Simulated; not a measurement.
# A saddle search, step by step

C2H8BNO, singlet, BLYP-D4/def2-SVPD. Settings; a guess of the unstable mode was typed too, and convergence needs a confirmed negative curvature besides the force tolerance:

```yaml
hamiltonian: {xc: {name: BLYP}, dispersion: d4}
saddle:
  f_tol: 0.02
  max_steps: 40
```

Start:

```tsv
atom	x (Å)	y (Å)	z (Å)
B1	-0.5326	-0.0810	-0.5746
O2	0.1304	-1.0327	0.5033
C3	1.3939	-0.5051	1.0842
N4	-0.3906	-0.9123	-1.6634
H5	0.1234	-1.5606	-0.5324
C6	-1.1937	1.2474	-0.1519
H7	2.0715	-0.1521	0.3831
H8	1.1431	0.2122	1.8260
H9	1.7833	-1.3869	1.6536
H10	-0.6759	-0.7712	-2.6015
H11	-1.6593	1.8160	-0.9717
H12	-0.3610	1.9427	0.3408
H13	-1.9615	1.1105	0.6720
```

| step | energy less the last (meV) | largest force component (eV/Å) |
| --- | --- | --- |
| 1 | 379.5 | 3.315 |
| 2 | 102.8 | 1.028 |
| 3 | 10.9 | 0.376 |
| 4 | 6.6 | 0.250 |
| 5 | 3.3 | 0.139 |
| 6 | 2.3 | 0.083 |
| 7 | 1.4 | 0.081 |
| 8 | 0.7 | 0.050 |
| 9 | 0.6 | 0.025 |
| 10 | 0.5 | 0.029 |
| 11 | 0.4 | 0.031 |
| 12 | 0.3 | 0.029 |
| 13 | 0.3 | 0.017 |
| 14 | 0.2 | 0.014 |
| 15 | 0.1 | 0.010 |
| 16 | 0.0 | 0.002 |

Step 6, positions (Å) and forces (eV/Å):

| atom | x | y | z | Fx | Fy | Fz |
| --- | --- | --- | --- | --- | --- | --- |
| B1 | -0.572 | -0.079 | -0.605 | -0.072 | 0.067 | -0.075 |
| O2 | 0.135 | -1.009 | 0.490 | -0.012 | -0.064 | -0.031 |
| C3 | 1.361 | -0.562 | 1.116 | 0.083 | 0.047 | 0.031 |
| N4 | -0.378 | -0.899 | -1.669 | 0.008 | 0.025 | 0.069 |
| H5 | 0.243 | -1.584 | -0.479 | -0.014 | 0.002 | -0.064 |
| C6 | -1.179 | 1.287 | -0.122 | -0.001 | -0.030 | 0.003 |
| H7 | 2.067 | -0.173 | 0.354 | -0.024 | -0.018 | 0.006 |
| H8 | 1.109 | 0.236 | 1.834 | -0.004 | 0.002 | 0.013 |
| H9 | 1.811 | -1.417 | 1.647 | 0.008 | -0.008 | 0.029 |
| H10 | -0.713 | -0.787 | -2.623 | 0.011 | -0.032 | 0.018 |
| H11 | -1.662 | 1.830 | -0.955 | 0.006 | 0.005 | -0.004 |
| H12 | -0.410 | 1.959 | 0.311 | -0.002 | -0.006 | 0.000 |
| H13 | -1.942 | 1.126 | 0.667 | 0.012 | 0.010 | 0.007 |

Last step (16):

```csv
atom,x (Å),y (Å),z (Å)
B1,-0.5803,-0.0759,-0.6243
O2,0.1491,-1.0166,0.4668
C3,1.3593,-0.5623,1.1237
N4,-0.3823,-0.8897,-1.6885
H5,0.2653,-1.5750,-0.5011
C6,-1.1799,1.2822,-0.1147
H7,2.0950,-0.2097,0.3743
H8,1.0889,0.2635,1.8037
H9,1.7773,-1.4021,1.7042
H10,-0.7245,-0.7896,-2.6414
H11,-1.6996,1.8240,-0.9264
H12,-0.3933,1.9576,0.2818
H13,-1.9043,1.1205,0.7094
```

Hardware: 8 CPU threads of an Arm Neoverse V1, shared host. Wall time about 70 s.
